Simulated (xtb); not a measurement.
xtb input (GFN2-xTB):

```bash
xtb mol.xyz --gfn 2 --ohess tight --chrg 1 --uhf 1
```
mol.xyz:
```
3

Pb     0.03730884     0.03486209     1.09336805
Br     1.10024376    -1.68191336    -0.52751053
Br    -1.09561461     1.67818988    -0.57075967
```

End of the output:

```
       2    116.48    -0.94156 ( 96.72%)    -0.80596 (  3.28%)    -0.93711
       3    168.49    -0.73114 ( 99.23%)    -0.69661 (  0.77%)    -0.73087
   ------------------------------------------------------------------------

   temp. (K)  partition function   enthalpy   heat capacity  entropy
Note: The following floating-point exceptions are signalling: IEEE_DENORMAL
normal termination of xtb
                                   cal/mol     cal/K/mol   cal/K/mol   J/K/mol
 298.15  VIB   24.8                 1365.020      5.023      9.797
         ROT  0.494E+06              888.752      2.981     29.035
         INT  0.123E+08             2253.773      8.004     38.831
         TR   0.680E+28             1481.254      4.968     43.574
         TOT                        3735.0264    12.9725    82.4052   344.7835

       T/K    H(0)-H(T)+PV         H(T)/Eh          T*S/Eh         G(T)/Eh
   ------------------------------------------------------------------------
    298.15    0.595214E-02    0.668831E-02    0.391534E-01   -0.324651E-01
   ------------------------------------------------------------------------

         :::::::::::::::::::::::::::::::::::::::::::::::::::::
         ::                  THERMODYNAMIC                  ::
         :::::::::::::::::::::::::::::::::::::::::::::::::::::
         :: total free energy         -10.116703388225 Eh   ::
         ::.................................................::
         :: total energy              -10.084238310326 Eh   ::
         :: zero point energy           0.000736165973 Eh   ::
         :: G(RRHO) w/o ZPVE           -0.033201243871 Eh   ::
         :: G(RRHO) contrib.           -0.032465077899 Eh   ::
         :::::::::::::::::::::::::::::::::::::::::::::::::::::

optimized geometry written to: xtbopt.xyz

           -------------------------------------------------
          | TOTAL ENERGY              -10.084238310326 Eh   |
          | TOTAL ENTHALPY            -10.077550000856 Eh   |
          | TOTAL FREE ENERGY         -10.116703388225 Eh   |
          | GRADIENT NORM               0.000023938393 Eh/α |
          | HOMO-LUMO GAP               3.010971660321 eV   |
           -------------------------------------------------

------------------------------------------------------------------------
------------------------------------------------------------------------
 total:
 SCF:
 ANC optimizer:
 analytical hessian:
```
